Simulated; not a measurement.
Trial structure: C2H11NSi2 (intended: SMILES NCC[SiH2][SiH3]), positions of N1 and Si4 exchanged.

```xyz
16

N      0.5704    -0.8799    -0.9445
C     -1.1376     0.8397     0.5331
C     -0.6358     0.5593    -0.8856
Si    -1.9270    -0.2805     1.0383
Si     2.4245    -0.3838     0.1997
H     -2.1875    -0.0651     2.0278
H     -2.8214    -0.3211     0.4973
H     -1.7618     1.7610     0.5218
H     -0.2742     1.0234     1.2088
H     -1.4947     0.3366    -1.5535
H     -0.1175     1.4608    -1.2749
H     -0.0569    -2.0806    -0.3728
H      0.9322    -1.1447    -2.3446
H      3.3767    -1.4992     0.0946
H      3.0277     0.8354    -0.3581
H      2.0831    -0.1614     1.6124
```
Charge 0, spin multiplicity 1.

**Question.** Describe the outcome of relaxing it with B3LYP (VWN5)/def2-TZVP, restricted.

**Answer.** After 33 energy evaluations the energy has fallen by 425.8 kcal/mol and it rearranges, SMILES [SiH3]CCN[SiH3]. Against the start: Newly counted as bonds: N1–C3 (1.88 → 1.46 Å), N1–Si5 (2.23 → 1.72 Å), N1–H13 (1.47 → 1.01 Å), Si4–H12 (2.95 → 1.48 Å). The end point (C1): minimum.

Final geometry:
Distances (Å): N1–C3 1.456, N1–Si5 1.720, N1–H13 1.008, C2–C3 1.542, C2–Si4 1.887, C2–H8 1.097, C2–H9 1.095, C3–H10 1.096, C3–H11 1.094, Si4–H6 1.483, Si4–H7 1.486, Si4–H12 1.485, Si5–H14 1.482, Si5–H15 1.485, Si5–H16 1.490; angles (°): C3–N1–Si5 125.6, C3–N1–H13 114.5, Si5–N1–H13 118.2, C3–C2–Si4 115.9, C3–C2–H8 108.9, C3–C2–H9 109.5, Si4–C2–H8 107.0, Si4–C2–H9 108.8, H8–C2–H9 106.3, N1–C3–C2 115.1, N1–C3–H10 109.5, N1–C3–H11 107.6, C2–C3–H10 109.5, C2–C3–H11 108.9, H10–C3–H11 105.7, C2–Si4–H6 110.2, C2–Si4–H7 110.0, C2–Si4–H12 111.9, H6–Si4–H7 108.7, H6–Si4–H12 108.2, H7–Si4–H12 107.8, N1–Si5–H14 107.0, N1–Si5–H15 109.6, N1–Si5–H16 115.0, H14–Si5–H15 110.7, H14–Si5–H16 108.2, H15–Si5–H16 106.3.

The intended structure (SMILES NCC[SiH2][SiH3]) lies 9.93 kcal/mol higher at this level. Bonds are judged by distance (1.2 times the sum of covalent radii, 1.32 for bridging hydrogen, 1.5 where pieces are held stiffly; atoms across a flat four-ring of two O, N, S or halogen bridges, and doubly bridged s-block atoms, are not joined).
